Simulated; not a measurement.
Reactions of C2H7AsSi (`[SiH3]C1C[AsH]1`).

Isolated molecules relaxed with PBE0-D4/def2-TZVP; ΔE leaves out vibrations. CCSD(T)/CBS adds triple-zeta CCSD(T) − MP2 to the extrapolated MP2 energy (def2 sets, frozen cores). This one scheme is used for every species. DFT in def2-TZVPP. B3LYP here is the variant with VWN-RPA as its local correlation; programs differ in this. For As, Ge outer-core shells are correlated without core-valence functions, which leaves a few kJ/mol of doubt a bond. Scalar relativity is left out up to krypton. One conformer a species, not always the lowest.

| reaction | CCSD/CBS(def2) (kJ/mol) | PBE-D4 (kJ/mol) | B3LYP-D4 (kJ/mol) | CCSD(T)/CBS(def2) (kJ/mol) |
| --- | --- | --- | --- | --- |
| `[SiH3]C1C[AsH]1` + `CN[SiH2]O` → `CN([SiH3])[SiH2]O` + `C1C[AsH]1` | -44 | -38 | -46 | -44 |
| `[SiH3]C1C[AsH]1` + `FC1COC1` → `FC1([SiH3])COC1` + `C1C[AsH]1` | 29 | 24 | 25 | 28 |
| `[SiH3]C1C[AsH]1` + `N=CCF` → `FC/C=N\[SiH3]` + `C1C[AsH]1` | -17 | -15 | -23 | -15 |
| `[SiH3]C1C[AsH]1` + `C#[C][GeH3]` → `C#[C][GeH2][SiH3]` + `C1C[AsH]1` | -11 | -20 | -14 | -10 |
| `[SiH3]C1C[AsH]1` + `C=N[SiH2]N` → `C=N[SiH2]N[SiH3]` + `C1C[AsH]1` | -48 | -41 | -49 | -46 |
| `[SiH3]C1C[AsH]1` + `COCS` → `COCS[SiH3]` + `C1C[AsH]1` | -48 | -52 | -51 | -49 |

Largest T1 diagnostic: 0.013, for `C#[C][GeH2][SiH3]`.

Wall times of runs on species here (7 to 14 atoms): PBE-D4/def2-TZVPP single point (14 runs), 1.5 to 7 s each on 2 to 4 threads, plus one NVIDIA H100 GPU for 2 of the runs; PBE0-D4/def2-TZVP vibrational analysis (6 runs), 74 s to 3.5 min each on 2 to 4 threads. They ran on various AMD EPYC, Arm Neoverse and Intel Xeon processors (where recorded). Some hosts and some GPUs were shared, and the program was a development build.
